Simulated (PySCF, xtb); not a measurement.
C₄H₇FO, SMILES CCO/C=C\F.

GFN2-xTB (xtb) at its own geometry gives an orbital gap of 4.94 eV and a dipole moment of 0.99 D.

The structure is a stationary point at B3LYP-D3(BJ)/def2-SVP. The structure was generated by enumeration; whether it is a known compound was not checked. The values are those of a single conformer.

Q: What does HF/def2-TZVP (PySCF) give? (The exact figures need the calculation; the answer reports its results.)

A: gap 13.28 eV (levels -9.41 and 3.87 eV), dipole 0.47 D.
